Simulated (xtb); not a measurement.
xtb input (GFN2-xTB):

```bash
xtb mol.xyz --gfn 2 --ohess tight --chrg 0 --uhf 1
```
mol.xyz:
```
16

C     -1.51776437     0.20356279     0.11161429
C     -1.09895907    -1.16965813    -0.35054598
C      0.38109921    -1.07211571    -0.59753383
C      0.90253969     0.13901637     0.24250821
C     -0.25554437     1.07198883     0.02353411
N      2.18014153     0.67099079    -0.26294885
H     -1.88843834     0.21508596     1.09642718
H     -2.33310888     0.59814631    -0.58032567
H     -1.25097778    -1.84250672     0.53406151
H     -1.66733497    -1.50084230    -1.19844126
H      0.94679271    -2.02693635    -0.37438696
H      0.95044671    -0.15654996     1.24474621
H     -0.23609007     1.90740139     0.77335187
H     -0.22861241     1.55501267    -0.95828535
H      2.41483284     1.46118500     0.33753160
H      2.90242716    -0.04740349    -0.10383270
```

Output:

```
-----------------------------------------------------------
     |                   =====================                   |
     |                           x T B                           |
     |                   =====================                   |
     |                         S. Grimme                         |
     |          Mulliken Center for Theoretical Chemistry        |
     |                    University of Bonn                     |
      -----------------------------------------------------------

   xtb is free software: you can redistribute it and/or modify it under
   the terms of the GNU Lesser General Public License as published by
   the Free Software Foundation, either version 3 of the License, or
   (at your option) any later version.

   xtb is distributed in the hope that it will be useful,
   but WITHOUT ANY WARRANTY; without even the implied warranty of
   MERCHANTABILITY or FITNESS FOR A PARTICULAR PURPOSE.  See the
   GNU Lesser General Public License for more details.

   Cite this work as:
   * C. Bannwarth, E. Caldeweyher, S. Ehlert, A. Hansen, P. Pracht,
     J. Seibert, S. Spicher, S. Grimme, WIREs Comput. Mol. Sci., 2020, 11,
     e01493. DOI: 10.1002/wcms.1493

   for GFN2-xTB:
   * C. Bannwarth, S. Ehlert and S. Grimme., J. Chem. Theory Comput., 2019,
     15, 1652-1671. DOI: 10.1021/acs.jctc.8b01176
   for GFN1-xTB:
   * S. Grimme, C. Bannwarth, P. Shushkov, J. Chem. Theory Comput., 2017,
     13, 1989-2009. DOI: 10.1021/acs.jctc.7b00118
   for GFN0-xTB:
   * P. Pracht, E. Caldeweyher, S. Ehlert, S. Grimme, ChemRxiv, 2019, preprint.
     DOI: 10.26434/chemrxiv.8326202.v1
   for GFN-FF:
   * S. Spicher and S. Grimme, Angew. Chem. Int. Ed., 2020, 59, 15665-15673.
     DOI: 10.1002/anie.202004239

   for ALPB and GBSA implicit solvation:
   * S. Ehlert, M. Stahn, S. Spicher, S. Grimme, J. Chem. Theory Comput.,
     2021, 17, 4250-4261. DOI: 10.1021/acs.jctc.1c00471

   for ddCOSMO and CPCM-X implicit solvation:
   * M. Stahn, S. Ehlert, S. Grimme, J. Phys. Chem. A,
     2023, XX, XXXX-XXXX. DOI: 10.1021/acs.jpca.3c04382

   for DFT-D4:
   * E. Caldeweyher, C. Bannwarth and S. Grimme, J. Chem. Phys., 2017,
     147, 034112. DOI: 10.1063/1.4993215
   * E. Caldeweyher, S. Ehlert, A. Hansen, H. Neugebauer, S. Spicher,
     C. Bannwarth and S. Grimme, J. Chem. Phys., 2019, 150, 154122.
     DOI: 10.1063/1.5090222
   * E. Caldeweyher, J.-M. Mewes, S. Ehlert and S. Grimme, Phys. Chem. Chem. Phys.
     2020, 22, 8499-8512. DOI: 10.1039/D0CP00502A

   for sTDA-xTB:
   * S. Grimme and C. Bannwarth, J. Chem. Phys., 2016, 145, 054103.
     DOI: 10.1063/1.4959605

   in the mass-spec context:
   * V. Asgeirsson, C. Bauer and S. Grimme, Chem. Sci., 2017, 8, 4879.
[...]

   Z      Z             #   av. dist./Å        max./Å        min./Å
   1 H    6 C           8     1.0927726     1.1148535     1.0728412
   6 C    6 C           5     1.5119303     1.5390874     1.4782588
   1 H    7 N           2     1.0145011     1.0148879     1.0141142
   6 C    7 N           1     1.4618349     1.4618349     1.4618349

           -------------------------------------------------
          |               Frequency Printout                |
           -------------------------------------------------
 projected vibrational frequencies (cm⁻¹)
eigval :       -0.00    -0.00    -0.00    -0.00     0.00     0.00
eigval :      108.89   195.84   203.30   293.01   354.65   470.45
eigval :      554.52   626.72   838.86   878.17   906.62   935.81
eigval :      972.96   983.86  1023.58  1053.03  1089.31  1092.22
eigval :     1112.51  1164.88  1186.36  1205.41  1261.61  1272.11
eigval :     1277.95  1300.48  1315.69  1332.26  1458.17  1480.14
eigval :     1495.70  1549.51  2644.60  2837.78  2928.59  2977.01
eigval :     2999.84  3002.97  3009.33  3144.07  3381.85  3416.90
 reduced masses (amu)
   1: 10.52   2: 10.32   3: 10.35   4: 11.05   5:  9.65   6:  9.94   7:  8.58   8:  2.49
   9:  4.81  10:  3.36  11:  8.52  12: 10.38  13:  8.17  14:  9.00  15:  5.71  16:  4.48
  17:  8.92  18:  4.55  19:  7.10  20:  7.07  21:  4.26  22:  4.24  23:  3.06  24:  4.22
  25:  9.11  26:  5.33  27:  4.70  28:  3.77  29:  4.40  30:  4.24  31:  6.95  32:  5.12
  33:  5.40  34:  7.17  35:  1.84  36:  1.95  37:  2.06  38:  2.10  39:  1.68  40:  1.82
  41:  1.60  42:  1.86  43:  2.01  44:  1.53  45:  1.59  46:  1.83  47:  1.53  48:  2.06
 IR intensities (km·mol⁻¹)
   1:  0.32   2:  0.12   3:  0.02   4:  0.06   5:  0.30   6:  0.22   7:  2.69   8: 32.20
   9:  8.10  10: 13.49  11: 12.99  12:  1.49  13:  1.49  14:  0.67  15:  1.76  16: 24.27
  17:  2.11  18:119.05  19:  0.75  20:  0.16  21: 13.52  22:  3.95  23: 10.07  24:  1.53
  25: 22.70  26:  1.36  27:  2.80  28:  3.07  29:  6.61  30:  8.17  31: 16.59  32:  4.94
  33:  2.65  34:  2.29  35:  2.96  36:  0.53  37:  0.39  38: 28.10  39:109.20  40: 31.39
  41: 51.31  42: 27.29  43: 70.29  44: 30.83  45: 56.76  46: 48.20  47: 10.36  48:  9.47
 Raman intensities (Ä⁴*amu⁻¹)
   1:  0.00   2:  0.00   3:  0.00   4:  0.00   5:  0.00   6:  0.00   7:  0.00   8:  0.00
   9:  0.00  10:  0.00  11:  0.00  12:  0.00  13:  0.00  14:  0.00  15:  0.00  16:  0.00
  17:  0.00  18:  0.00  19:  0.00  20:  0.00  21:  0.00  22:  0.00  23:  0.00  24:  0.00
  25:  0.00  26:  0.00  27:  0.00  28:  0.00  29:  0.00  30:  0.00  31:  0.00  32:  0.00
  33:  0.00  34:  0.00  35:  0.00  36:  0.00  37:  0.00  38:  0.00  39:  0.00  40:  0.00
  41:  0.00  42:  0.00  43:  0.00  44:  0.00  45:  0.00  46:  0.00  47:  0.00  48:  0.00
 output can be read by thermo (or use thermo option).
 writing <g98.out> molden fake output.
 recommended (thermochemical) frequency scaling factor: 1.0
           -------------------------------------------------
          |             Thermodynamic Functions             |
           -------------------------------------------------

c1  symmetry found (for desy threshold:  0.10E+00) used in thermo

          ...................................................
          :                      SETUP                      :
          :.................................................:
          :  # frequencies                          42      :
          :  # imaginary freq.                       0      :
          :  linear?                             false      :
          :  only rotor calc.                    false      :
          :  symmetry                               c1      :
          :  rotational number                       1      :
          :  scaling factor                  1.0000000      :
          :  rotor cutoff                   50.0000000 cm⁻¹ :
Note: The following floating-point exceptions are signalling: IEEE_UNDERFLOW_FLAG IEEE_DENORMAL
normal termination of xtb
          :  imag. cutoff                  -20.0000000 cm⁻¹ :
          :.................................................:

    mode    ω/cm⁻¹     T·S(HO)/kcal·mol⁻¹    T·S(FR)/kcal·mol⁻¹   T·S(vib)
   ------------------------------------------------------------------------
       1    108.89    -0.98052 ( 95.74%)    -0.82569 (  4.26%)    -0.97393
       2    195.84    -0.64752 ( 99.58%)    -0.65192 (  0.42%)    -0.64754
       3    203.30    -0.62702 ( 99.64%)    -0.64087 (  0.36%)    -0.62707
       4    293.01    -0.43425 ( 99.92%)    -0.53262 (  0.08%)    -0.43434
   ------------------------------------------------------------------------

   temp. (K)  partition function   enthalpy   heat capacity  entropy
                                   cal/mol     cal/K/mol   cal/K/mol   J/K/mol
 298.15  VIB   14.8                 2380.670     18.499     13.312
         ROT  0.124E+06              888.752      2.981     26.290
         INT  0.183E+07             3269.423     21.480     39.603
         TR   0.747E+27             1481.254      4.968     39.185
         TOT                        4750.6768    26.4484    78.7880   329.6492

       T/K    H(0)-H(T)+PV         H(T)/Eh          T*S/Eh         G(T)/Eh
   ------------------------------------------------------------------------
    298.15    0.757069E-02    0.147308E+00    0.374347E-01    0.109873E+00
   ------------------------------------------------------------------------

         :::::::::::::::::::::::::::::::::::::::::::::::::::::
         ::                  THERMODYNAMIC                  ::
         :::::::::::::::::::::::::::::::::::::::::::::::::::::
         :: total free energy         -18.534445225207 Eh   ::
         ::.................................................::
         :: total energy              -18.644318282693 Eh   ::
         :: zero point energy           0.139737116653 Eh   ::
         :: G(RRHO) w/o ZPVE           -0.029864059167 Eh   ::
         :: G(RRHO) contrib.            0.109873057486 Eh   ::
         :::::::::::::::::::::::::::::::::::::::::::::::::::::

optimized geometry written to: xtbopt.xyz

           -------------------------------------------------
          | TOTAL ENERGY              -18.644318282693 Eh   |
          | TOTAL ENTHALPY            -18.497010480716 Eh   |
          | TOTAL FREE ENERGY         -18.534445225207 Eh   |
          | GRADIENT NORM               0.000157563276 Eh/α |
          | HOMO-LUMO GAP               9.105841068609 eV   |
           -------------------------------------------------

------------------------------------------------------------------------
------------------------------------------------------------------------
 total:
 SCF:
 ANC optimizer:
 analytical hessian:
```
